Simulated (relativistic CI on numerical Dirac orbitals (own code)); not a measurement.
Method of calculation: Dirac-Coulomb-Breit CI, separate exchange-only KLI orbitals for each configuration, model QED, unscaled Slater integrals (own radial code, finite nucleus).

Configuration list (outside the closed core [Ar] 3d10): 4s²4p⁶4d³, 4s²4p⁶4d²4f, 4s²4p⁵4d⁴, 4s²4p⁵4d³4f, 4s4p⁶4d⁴, 4s4p⁶4d³4f, 4s²4p⁶4d4f5s, 4s²4p⁶4d²5s, 4s²4p⁶4d²5p, 4s²4p⁵4d³5s, 4s²4p⁶4d²5f, 4p⁶4d⁴4f, 4s²4p⁶4d5s5p, 4s4p⁶4d²4f5s, 4s²4p⁶4d²6s, 4s²4p⁶4d²6p, 4s²4p⁶4d²6f, 4s²4p⁶4d²7p, 4s²4p⁶4d4f², 4s²4p⁶4f³, 4s²4p⁵4d4f³, 4s4p⁶4d4f³, 4s²4p⁶4f²5s, 4p⁶4d⁵, 4p⁵4d⁶, 4p⁵4d⁵4f, 4s²4p⁶4d5s², 4s²4p⁶4f5s², 4s²4p⁵4d4f5s², 4s4p⁶4d4f5s². Double excitations out of closed p, d and f shells are left out; levels of such configurations are missing from the list, as are those of other unlisted configurations, and high levels can miss mixing partners. These lack a partner that the ground configuration has and come out too high: 4s²4p⁶4d²5p, 4s²4p⁵4d³5s, 4s²4p⁶4d²5f, 4s²4p⁶4d²6s, 4s²4p⁶4d²6p.

At this charge energies of transitions that change n are usually good to better than 1 %, and those within a shell (Δn = 0) to a few per cent.

Outline of the computed level scheme of Db LXVII. Lowest level of each configuration: 4s²4p⁶4d³ ²D3/2 at 0.000 eV; 4s²4p⁵4d⁴ ²P°3/2 at 287.475 eV; 4s²4p⁶4d²4f ⁴H°7/2 at 438.429 eV.

Some strong electric-dipole decays among the lowest 45 levels: 4s²4p⁶4d²4f ²D°3/2 → 4s²4p⁶4d³ ²D3/2 (6.9e+12 s⁻¹); 4s²4p⁶4d²4f ²P°1/2 → 4s²4p⁶4d³ ²D3/2 (3.6e+12 s⁻¹); 4s²4p⁵4d⁴ ⁴D°1/2 → 4s²4p⁶4d³ ²D3/2 (1.1e+12 s⁻¹); 4s²4p⁶4d²4f ⁴D°3/2 → 4s²4p⁶4d³ ²D3/2 (1.1e+12 s⁻¹); 4s²4p⁵4d⁴ ²D°3/2 → 4s²4p⁶4d³ ²D3/2 (7.2e+11 s⁻¹); 4s²4p⁵4d⁴ ²F°5/2 → 4s²4p⁶4d³ ²D3/2 (5.0e+11 s⁻¹); 4s²4p⁶4d²4f ⁴F°5/2 → 4s²4p⁶4d³ ²D3/2 (2.2e+11 s⁻¹); 4s²4p⁶4d²4f ⁴I°11/2 → 4s²4p⁶4d³ ²H9/2 (1.7e+11 s⁻¹).

LS names give the leading component of a level, which can be under half, so a name can repeat, a term be missing and a line seem to break the LS rules.

Time and hardware: the calculation behind this needed 21 s of wall time on one thread of Arm Neoverse N1. The host was shared with other jobs, which can slow a run.
